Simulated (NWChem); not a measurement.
```
                     SMILES    formula       geometry optimised at
-  ------------------------  ---------  --------------------------
A                FB(F)C=C=C    C3H3BF2         PBE-D3(BJ)/def2-SVP
B             Cl[SiH](N)C=C  C2H6ClNSi  B3LYP/6-31G* (spherical d)
C         [OH][In]([F])[Br]    InHOBrF         PBE-D3(BJ)/def2-SVP
D  [OH][Sn]([OH])([OH])[OH]     SnH4O4               PBE0/def2-SVP
```

Question: Rank by dipole moment, lowest first, as NWChem gives it at B3LYP/def2-SVP; def2 core potentials past Kr. Flexible species stand in one conformer each, which need not be the lowest.

Answer: D (0.00 D), C (1.06 D), B (1.91 D), A (2.17 D)
